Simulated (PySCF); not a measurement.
An unknown shows these calculated signals:

¹H NMR (400 MHz, computed): δ 2.97 (s, 4H), 2.73 (s, 6H).

¹³C{¹H} NMR (computed): δ 161.9 (C), 47.4 (CH2), 31.3 (CH3).

Level of theory: J: B3LYP/pcJ-1 (spin–dipole term only in couplings to heteroatoms), coordinates at the PBE0-D3(BJ)/def2-SVP level, NMR shieldings at B3LYP/pcSseg-1/GIAO, in PySCF (averaged over atoms made equivalent by symmetry, fast rotation or ring inversion, one conformer, relativity neglected, no solvent).

δ = σ(ref) − σ, references computed at the same level: ¹H (σ = 31.38 ppm), ¹³C (σ = 179.24 ppm) vs TMS.

**Question.** Which of these does the molecule contain: a heteroaromatic ring, an OH group, a CH3CH2 unit, an N-methyl group?

**Answer.** 
- A heteroaromatic ring: no.
- An OH group: no.
- A CH3CH2 unit: no.
- An N-methyl group: yes (δC 31.3; δH 2.73 (s)).

The data belong to DMI[e] (SMILES CN1CCN(C)C1=O); they needn't prove each group on their own.

Carbon signals by region: 1 in the far downfield region (above 160 ppm), 2 below 50 ppm. Above 160 ppm: 161.9, urea carbonyl carbon.

Shifts are as computed. Against solution values, carbons near 30 ppm lie about +2 ppm off and those near 130 ppm about +6 ppm. Of 1211 compounds with measured shifts, 218 miss one by over three times the rms of a fit or turn the order of signals round; such compounds aren't used in these exercises.

Wall times with 18 atoms in the input: B3LYP/pcSseg-1 NMR shielding, 29 s; B3LYP/pcJ-1 indirect spin-spin coupling, 1.8 min. They ran on one thread (processor not recorded). This isn't a like-for-like benchmark.
